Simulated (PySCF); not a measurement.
Ti(OCF3)4: computed shieldings and shifts

Ti(OCF3)4, C4F12O4Ti, point group C1.

Bonds: Ti1-O2, Ti1-O7, Ti1-O12, Ti1-O17, O2-C3, C3-F4, C3-F5, C3-F6, O7-C8, C8-F9, C8-F10, C8-F11, O12-C13, C13-F14, C13-F15, C13-F16, O17-C18, C18-F19, C18-F20, C18-F21.

GIAO calculations in PySCF 2.14 on the PBE0-D3(BJ)/def2-SVP structure: isolated species, non-relativistic, equivalent atoms averaged; basis pcSseg-1 (pcSseg-2 on Ti).

Question: Give the isotropic shieldings (ppm) with B3LYP, PBE, PBE0.

Answer: 
```csv
atoms,environment,B3LYP,PBE,PBE0
Ti1,Ti bonded to 4 O,99,10,138
F4/F5/F6/F9/F10/F11/F14/F15/F16/F19/F20/F21,fluorine bonded to C,235.2,224.5,239.1
O2/O7/O12/O17,"oxygen bonded to C, Ti",-39.7,-44.8,-27.4
C3/C8/C13/C18,"carbon bonded to 3 F, O",52.7,50.5,59.9
HOMO–LUMO gap (eV),–,6.64,4.56,7.20
```

Question: And the chemical shifts, against references computed in the same way?

Answer: 
| atoms | nucleus, reference | B3LYP | PBE | PBE0 |
| --- | --- | --- | --- | --- |
| Ti1 | 49Ti, TiCl4 | -1100 | -998 | -1078 |
| F4/F5/F6/F9/F10/F11/F14/F15/F16/F19/F20/F21 | 19F, CFCl3 | -63.2 | -79.8 | -61.8 |
| O2/O7/O12/O17 | 17O, H2O | 373.7 | 379.4 | 362.0 |
| C3/C8/C13/C18 | 13C, TMS | 126.6 | 129.5 | 124.5 |

Question: Which part of the shielding of Ti1 depends on the functional?

Answer: Diamagnetic: B3LYP 1617, PBE 1619, PBE0 1616 ppm; paramagnetic: B3LYP -1518, PBE -1609, PBE0 -1478 ppm. The diamagnetic part, set mainly by inner electrons, hardly moves; the paramagnetic part goes with low-lying magnetically allowed excitations and carries the spread.

The averaged F atoms aren't alike in the static structure (σ from 225 to 242 ppm); the average presumes fast exchange among these sites. Unscaled 19F shifts against computed CFCl3 carry errors that often reach 10 to 50 ppm. Unscaled 17O shifts of doubly bonded oxygen tend to come out too high, by tens of ppm or more. Experimental scales use liquid or dissolved standards, which lie at an offset from isolated H2O (liquid H2O: subtract about 36 ppm).

Wall-clock times with 21 atoms in the input: B3LYP/pcSseg-1 Ti:pcSseg-2 NMR shielding, 2 min; PBE/pcSseg-1 Ti:pcSseg-2 NMR shielding, 2.1 min; PBE0/pcSseg-1 Ti:pcSseg-2 NMR shielding, 2.8 min. They ran on 2 threads of AMD EPYC 7B13. Each time covers all that its run computed. The hosts were shared, so the times are rough.
